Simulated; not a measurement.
Q: Isoelectronic series with 33 electrons, all held in the configuration [Ar] 3d10 4s2 4p3, which need not be the ground one along the series. Calculated with a radial shooting solver on a logarithmic mesh with Libxc functionals: Dirac Kohn-Sham, LDA (Slater exchange, Perdew-Wang correlation), spin-unpolarised, spherical densities, finite nucleus; open shells fill j = l - 1/2 first; Fermi nuclear charge, rms radius of each element as measured or else 0.836 A^(1/3) + 0.57 fm. Total energies (hartree) and mean radii <r> (bohr):

| ion | E (hartree) | 4p3/2 | 4p1/2 | 4s1/2 | 3d5/2 |
|---|---|---|---|---|---|
| As | -2257.87009 | 2.570 | 2.514 | 1.933 | 0.6810 |
| Kr3+ | -2784.23448 | 1.670 | 1.643 | 1.463 | 0.5555 |
| Mo9+ | -4021.15275 | 1.089 | 1.070 | 1.018 | 0.4128 |
| Rh12+ | -4732.91941 | 0.9388 | 0.9207 | 0.8884 | 0.3671 |
| Cd15+ | -5508.03055 | 0.8275 | 0.8099 | 0.7894 | 0.3309 |
| Sb18+ | -6347.52643 | 0.7409 | 0.7235 | 0.7106 | 0.3014 |
| Xe21+ | -7252.57686 | 0.6713 | 0.6539 | 0.6461 | 0.2768 |
| La24+ | -8224.5058 | 0.6140 | 0.5964 | 0.5922 | 0.2560 |
| Nd27+ | -9264.7848 | 0.5658 | 0.5480 | 0.5463 | 0.2382 |
| Eu30+ | -10375.0156 | 0.5247 | 0.5065 | 0.5067 | 0.2227 |
| Dy33+ | -11557.0674 | 0.4892 | 0.4706 | 0.4721 | 0.2091 |
| Tm36+ | -12813.0041 | 0.4581 | 0.4390 | 0.4416 | 0.1970 |
| Hf39+ | -14144.9940 | 0.4307 | 0.4111 | 0.4145 | 0.1863 |
| Re42+ | -15555.6891 | 0.4064 | 0.3862 | 0.3902 | 0.1767 |
| Pt45+ | -17047.8430 | 0.3845 | 0.3637 | 0.3682 | 0.1680 |
| Tl48+ | -18624.6739 | 0.3649 | 0.3434 | 0.3482 | 0.1602 |
| Po51+ | -20289.6837 | 0.3470 | 0.3248 | 0.3299 | 0.1530 |
| Fr54+ | -22046.8287 | 0.3308 | 0.3078 | 0.3132 | 0.1464 |
| Np60+ | -25857.6162 | 0.3022 | 0.2776 | 0.2833 | 0.1348 |
| Cm63+ | -27922.0193 | 0.2896 | 0.2641 | 0.2698 | 0.1297 |

Estimate the row of Th57+.

A: E (hartree) -23900.8860; 4p3/2 0.3159; 4p1/2 0.2921; 4s1/2 0.2976; 3d5/2 0.1404.

Time and hardware: 21 timed runs behind this took 0.08 to 0.1 s of wall time each (median 0.08 s), on one thread (processor not recorded).
